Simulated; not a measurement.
A nudged elastic band was laid between two geometries of CH3B2ClO (8 atoms, charge 0, multiplicity 1).

These are results of RKS LDA/def2-SVP, not measurements.

- movable images: 7
- climbing image: yes
- spring: 5.0 eV/Å²
- optimiser: quadratic models (default)
- start path: IDPP
- force threshold: 0.05 eV/Å
- iteration limit: 60
- end points: relaxed

Image 0:

```xyz
8
Properties=species:S:1:pos:R:3
O 0.260 2.457 -0.017
C 0.512 1.345 0.088
B 0.704 -0.120 0.157
B -0.781 -0.808 -0.277
Cl -2.302 0.051 -0.324
H 0.759 -0.436 1.351
H 1.691 -0.485 -0.472
H -0.843 -2.004 -0.507
```

Image 8:

```xyz
8
Properties=species:S:1:pos:R:3
O 0.134 2.448 0.298
C 0.410 1.338 0.345
B 0.626 -0.126 0.359
B -0.749 -0.806 -0.358
Cl -1.906 0.077 -1.323
H 0.944 -0.539 1.467
H 1.472 -0.384 -0.505
H -0.932 -2.009 -0.283
```

**Question.** What changes between the two ends?

**Answer.** No bond is made or broken. The dihedral H6–B3–B4–Cl5 goes from 96 to 143°. The two ends are copies of one structure, up to a mirror image or an exchange of like atoms.

**Question.** Give the energies along the band, and the barrier.

**Answer.** The forces met the threshold. The highest image is number 4 of 0 to 8, 0.0 kcal/mol above the ends, which have the same energy within 2 meV. The top lies less than 8 meV above the higher end, about what the thresholds resolve: that end is a shoulder or a very shallow well. A vibrational analysis at the climbing image gives one clearly imaginary mode, 46i cm⁻¹: a first-order saddle point.

```
image  path coordinate (Å)  energy (kcal/mol)  dihedral H6–B3–B4–Cl5 (°)
    0                 0.00                0.0                         96
    1                 0.13                0.0                        102
    2                 0.27                0.0                        107
    3                 0.40                0.0                        113
    4                 0.54                0.0                        119
    5                 0.67                0.0                        125
    6                 0.81                0.0                        131
    7                 0.94                0.0                        137
    8                 1.08                0.0                        143
```

**Question.** What is the geometry of the highest image?

**Answer.** 
```xyz
8
Properties=species:S:1:pos:R:3:forces:R:3
O 0.206 2.452 0.146 0.00 0.00 0.00
C 0.472 1.342 0.220 0.00 -0.01 0.00
B 0.671 -0.125 0.259 0.00 0.00 0.00
B -0.773 -0.805 -0.320 0.00 0.01 0.00
Cl -2.179 0.085 -0.852 0.01 -0.01 0.00
H 0.869 -0.491 1.416 0.00 0.00 0.00
H 1.600 -0.439 -0.484 0.00 0.00 0.00
H -0.865 -2.020 -0.385 0.00 0.00 0.00
```

Run time: 100 s on 1 thread of Arm Neoverse N1 (shared host), peak memory 0.12 GiB.
